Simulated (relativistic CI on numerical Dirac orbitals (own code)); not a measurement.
**Energy levels of Md VII**

Method of calculation: Dirac-Coulomb-Breit CI, orbitals from a KLI potential per configuration, model QED, valence Slater integrals scaled by 0.85 (own radial code, finite nucleus).

Configurations in the expansion (outside the closed core [Rn]): 5f9.

The lowest level is 5f9 6H°_15/2, with 61 % of that term; Hund's rules for 5f9 give 6H° with J = 15/2, in agreement.

```
No.  Configuration  Term     J  E (cm⁻¹)   %  jj configuration (%)
  1            5f9   6H°  15/2       0.0  61          5f7/2^3 (71)
  2            5f9   4F°   9/2    8992.3  42          5f7/2^3 (79)
  3            5f9   4G°  11/2    9898.7  35          5f7/2^3 (66)
  4            5f9   6H°  13/2   13107.2  78  5f5/2^5 5f7/2^4 (78)
  5            5f9   4D°   3/2   16272.3  31          5f7/2^3 (84)
  6            5f9   6F°  11/2   18358.3  40  5f5/2^5 5f7/2^4 (71)
  7            5f9   6H°   9/2   20187.0  39  5f5/2^5 5f7/2^4 (74)
  8            5f9   6F°   7/2   20573.1  55  5f5/2^5 5f7/2^4 (70)
  9            5f9   2K°  15/2   21026.7  25  5f5/2^5 5f7/2^4 (64)
 10            5f9   6H°   7/2   21644.5  40  5f5/2^5 5f7/2^4 (47)
 11            5f9   4G°   5/2   22305.2  20          5f7/2^3 (47)
 12            5f9   6F°   5/2   25212.4  44  5f5/2^5 5f7/2^4 (69)
 13            5f9   6F°   1/2   25277.9  45  5f5/2^5 5f7/2^4 (83)
 14            5f9   4K°  17/2   27572.4  47  5f5/2^5 5f7/2^4 (99)
 15            5f9   4M°  21/2   28861.5  71  5f5/2^5 5f7/2^4 (90)
 16            5f9   4L°  19/2   29486.0  52  5f5/2^5 5f7/2^4 (93)
 17            5f9   4P°   5/2   31262.7  33  5f5/2^5 5f7/2^4 (55)
 18            5f9   4I°  13/2   32081.5  26  5f5/2^5 5f7/2^4 (81)
 19            5f9   6H°  11/2   33105.0  44  5f5/2^4 5f7/2^5 (60)
 20            5f9   6H°   9/2   33216.1  30  5f5/2^4 5f7/2^5 (43)
 21            5f9   6F°   3/2   34164.4  33  5f5/2^5 5f7/2^4 (57)
 22            5f9   4G°  11/2   34467.8  29  5f5/2^5 5f7/2^4 (68)
 23            5f9   4D°   7/2   34577.2  32  5f5/2^5 5f7/2^4 (46)
 24            5f9   4F°   9/2   36724.3  37  5f5/2^5 5f7/2^4 (48)
 25            5f9   4K°  15/2   37519.0  26  5f5/2^5 5f7/2^4 (78)
 26            5f9   4I°   9/2   38620.6  28  5f5/2^5 5f7/2^4 (78)
 27            5f9   4F°   3/2   39686.0  45  5f5/2^5 5f7/2^4 (65)
 28            5f9   4G°   7/2   40111.2  35  5f5/2^5 5f7/2^4 (73)
 29            5f9   4I°  15/2   40964.5  33  5f5/2^4 5f7/2^5 (81)
 30            5f9   4F°   5/2   41019.1  35  5f5/2^5 5f7/2^4 (63)
 31            5f9   4H°  11/2   41951.9  37  5f5/2^5 5f7/2^4 (58)
 32            5f9   4D°   5/2   42680.2  24  5f5/2^4 5f7/2^5 (53)
 33            5f9   4H°  13/2   42853.5  26  5f5/2^5 5f7/2^4 (47)
 34            5f9   2F°   7/2   42882.7  44  5f5/2^4 5f7/2^5 (60)
 35            5f9   2D°   3/2   43628.8  28  5f5/2^5 5f7/2^4 (53)
 36            5f9   4M°  17/2   43764.5  54  5f5/2^4 5f7/2^5 (82)
 37            5f9   4M°  19/2   45285.9  67  5f5/2^4 5f7/2^5 (94)
 38            5f9   4K°  13/2   45690.6  28  5f5/2^5 5f7/2^4 (63)
 39            5f9   4L°  17/2   45816.5  48  5f5/2^4 5f7/2^5 (66)
 40            5f9   4P°   1/2   46299.0  62  5f5/2^4 5f7/2^5 (73)
 41            5f9   6P°   5/2   46451.2  32  5f5/2^4 5f7/2^5 (57)
 42            5f9   6P°   7/2   46503.6  44  5f5/2^4 5f7/2^5 (63)
 43            5f9   4G°  11/2   47081.5  26  5f5/2^4 5f7/2^5 (60)
 44            5f9   4G°   9/2   48381.1  28  5f5/2^5 5f7/2^4 (47)
 45            5f9   4L°  13/2   49666.7  41  5f5/2^4 5f7/2^5 (62)
```

Energies count from the lowest computed level; ° marks odd parity. Filled j subshells are mostly left out of the jj labels.

The mean weight of the leading LS term, summed over parents, in these 45 levels is 40 %, and that of the leading jj configuration (from the same eigenvectors) 67 %, so jj coupling describes them better and the LS labels are nominal.

One configuration and one scale for all Slater integrals: terms of lower spin can come out thousands of cm⁻¹ low, and their order can be wrong.

LS names give the leading component of a level, which can be under half, so a name can repeat, a term be missing and a line seem to break the LS rules.

The run behind this took 0.17 s on one thread (processor not recorded).
